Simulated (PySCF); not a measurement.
Compound: trans-RuMe2(CO)4, C₆H₆O₄Ru (singlet state).
Structure used (PBE0-D3(BJ)/def2-SVP), in Å, numbered top down from 1:
```
atom  x, y, z in Å
Ru1   -0.0013    0.0010    0.0037
C2    -0.0381   -0.0082    2.2187
H3    -0.5263    0.8971    2.6056
H4     0.9801   -0.0479    2.6290
H5    -0.5922   -0.8785    2.5968
C6     0.0331    0.0075   -2.2114
H7     0.5788    0.8825   -2.5910
H8    -0.9853    0.0381   -2.6222
H9     0.5284   -0.8945   -2.5966
C10    1.9294   -0.0160   -0.0078
O11    3.0678   -0.0271   -0.0189
C12   -1.9320    0.0172   -0.0070
O13   -3.0703    0.0253   -0.0196
C14    0.0166    1.9316    0.0172
O15    0.0265    3.0698    0.0300
C16   -0.0177   -1.9301    0.0116
O17   -0.0261   -3.0685    0.0221
```

Theory: PBE0-D3(BJ)/def2-SVP geometry optimisation, gas phase, def2 core potentials past Kr in PySCF.

(1) Which atoms are bound to Ru1, and at what distances?

(2) List the angles at Ru1.

(3) What is the shape at Ru1?

(4) What are the other bond lengths?

(5) Give some angles away from the centre.

Results:

(1) 6 atoms: C14 1.931 Å, C10 1.931 Å, C12 1.931 Å, C16 1.931 Å, C6 2.215 Å, C2 2.215 Å. The nearest atom not counted as bound is H9, at 2.80 Å (others tie with it).

(2) 
```tsv
angle	degrees	distance of the outer atoms (Å)
C2–Ru1–C6	179.9	4.43
C14–Ru1–C16	179.4	3.86
C10–Ru1–C12	179.3	3.86
C2–Ru1–C10	91.3	2.97
C6–Ru1–C12	90.6	2.95
C6–Ru1–C16	90.4	2.95
C6–Ru1–C14	90.2	2.94
C12–Ru1–C14	90.1	2.73
C12–Ru1–C16	90.0	2.73
C10–Ru1–C16	90.0	2.73
C10–Ru1–C14	90.0	2.73
C2–Ru1–C14	89.8	2.93
C2–Ru1–C16	89.5	2.93
C2–Ru1–C12	89.4	2.92
C6–Ru1–C10	88.8	2.91
```

(3) Octahedral: the three widest angles are 179.9°, 179.4° and 179.3°, the others run from 88.8° to 91.3°. The Ru–C distances aren't all alike: 1.931 to 2.215 Å.

(4) C10–O11 and 3 like bonds 1.138 Å. (A selection.)

(5) Ru1–C10–O11 179.8°.

Charge 0, singlet. No PBE0-D3(BJ)/def2-SVP frequencies stand behind this structure, so it isn't proved a minimum.

Timing: the PBE0-D3(BJ)/def2-SVP geometry optimisation behind this (17 atoms in its input) took 5.2 min on one thread of Arm Neoverse V1, with a peak memory of 0.95 GiB. The host was shared with other jobs, which can slow a run.
